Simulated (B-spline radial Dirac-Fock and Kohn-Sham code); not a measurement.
Magnetic form factor of the 5d shell of Po⁷⁺

System: Po⁷⁺, configuration [Xe] 4f14 5d9.

Calculated with a B-spline atomic structure program, using configuration-average Dirac-Fock orbitals. ⟨j_K⟩ is the integral of the 5d radial density with the spherical Bessel function j_K(4πsr), s = sin θ/λ.

```
s (Å⁻¹)     ⟨j0⟩     ⟨j2⟩     ⟨j4⟩
      0   1.0000   0.0000   0.0000
   0.05   0.9747   0.0101   0.0000
    0.1   0.9023   0.0383   0.0006
   0.15   0.7923   0.0794   0.0027
    0.2   0.6582   0.1259   0.0076
   0.25   0.5149   0.1703   0.0164
    0.3   0.3760   0.2061   0.0291
   0.35   0.2519   0.2291   0.0452
    0.4   0.1493   0.2378   0.0632
   0.45   0.0708   0.2327   0.0814
    0.5   0.0159   0.2164   0.0980
    0.6  -0.0353   0.1626   0.1210
    0.7  -0.0356   0.1016   0.1265
    0.8  -0.0144   0.0502   0.1161
    0.9   0.0092   0.0154   0.0956
      1   0.0263  -0.0032   0.0712
    1.1   0.0346  -0.0095   0.0478
    1.2   0.0354  -0.0079   0.0282
    1.4   0.0247   0.0039   0.0042
    1.6   0.0109   0.0140  -0.0031
```

Radial moments of the shell: ⟨r²⟩ = 1.388, ⟨r⁴⟩ = 2.918, ⟨r⁶⟩ = 8.746 in powers of bohr.
